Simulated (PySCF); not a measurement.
Substituent effects on chemical shifts

Parent skeleton `[CH:1]#[C:2][CH2:3][SiH:4]1[CH2:5][CH:6]1[F:7]`; one hydrogen on atom 1 is replaced by X. Hydrogens on one atom are averaged.

PySCF calculation with geometry from GFN2-xTB and GIAO PBE0/pcSseg-1 shieldings; no relativistic terms, a single conformation, averaged over atoms made equivalent by symmetry, fast rotation or ring inversion, in vacuum.

δ = σ(ref) − σ, references computed at the same level: $^{13}$C, $^{29}$Si, $^{1}$H against TMS; $^{19}$F against CFCl3.

Parent (X = H): C1 74.7, C2 82.5, C3 -0.2, Si4 -112.6, C5 6.3, C6 78.6, F7 -254.8, H(C3) 2.00, H(Si4) 3.60 ppm. Effects are Δδ = δ(X) − δ(H), positive for deshielding.

**Question.** Give Δδ (ppm) for X = CH=NMe, ethynyl, cPr, CH2NH2, nPr, COOH, CHCl2.

**Answer.** 
| X | SMILES | C1 | C2 | C3 | Si4 | C5 | C6 | F7 | H(C3) | H(Si4) |
| --- | --- | --- | --- | --- | --- | --- | --- | --- | --- | --- |
| CH=NMe | C/N=C/C#CC[Si@@H]1C[C@H]1F | +12.3 | +11.8 | +1.7 | +1.1 | +0.0 | +0.1 | +0.2 | +0.18 | +0.07 |
| ethynyl | C#CC#CC[Si@@H]1C[C@H]1F | -1.1 | -6.5 | +1.2 | +1.2 | +0.4 | +0.2 | +0.7 | +0.11 | +0.06 |
| cPr | F[C@@H]1C[Si@@H]1CC#CC1CC1 | +15.9 | -6.5 | +0.0 | -0.9 | +1.2 | +0.6 | -3.2 | -0.03 | -0.30 |
| CH2NH2 | NCC#CC[Si@@H]1C[C@H]1F | +15.9 | +0.3 | +0.5 | -0.9 | +0.1 | +0.1 | -0.5 | +0.02 | +0.01 |
| nPr | CCCC#CC[Si@@H]1C[C@@H]1F | +11.9 | +0.2 | -2.9 | -0.3 | +0.4 | +0.7 | -3.1 | +0.15 | -0.26 |
| COOH | O=C(O)C#CC[Si@@H]1C[C@@H]1F | +3.1 | +13.0 | +0.9 | +1.9 | +2.3 | -0.2 | -2.2 | +0.16 | -0.10 |
| CHCl2 | F[C@@H]1C[Si@H]1CC#CC(Cl)Cl | +8.2 | +17.6 | +1.2 | +1.9 | +0.4 | -0.1 | +1.1 | +0.12 | +0.08 |

**Question.** Which position responds most, and to which substituents?

**Answer.** C2: from -6.5 ppm with ethynyl to +17.6 ppm with CHCl2.

Unscaled 19F shifts against computed CFCl3 carry errors that often reach 10 to 50 ppm.

Cost: 8 timed runs behind this (PBE0/pcSseg-1 NMR shielding; inputs of 14 to 23 atoms) needed 21 s to 1.8 min of wall time each (median 74 s), on one thread of Arm Neoverse N1 or Arm Neoverse V1. The hosts were shared, so the times are rough.
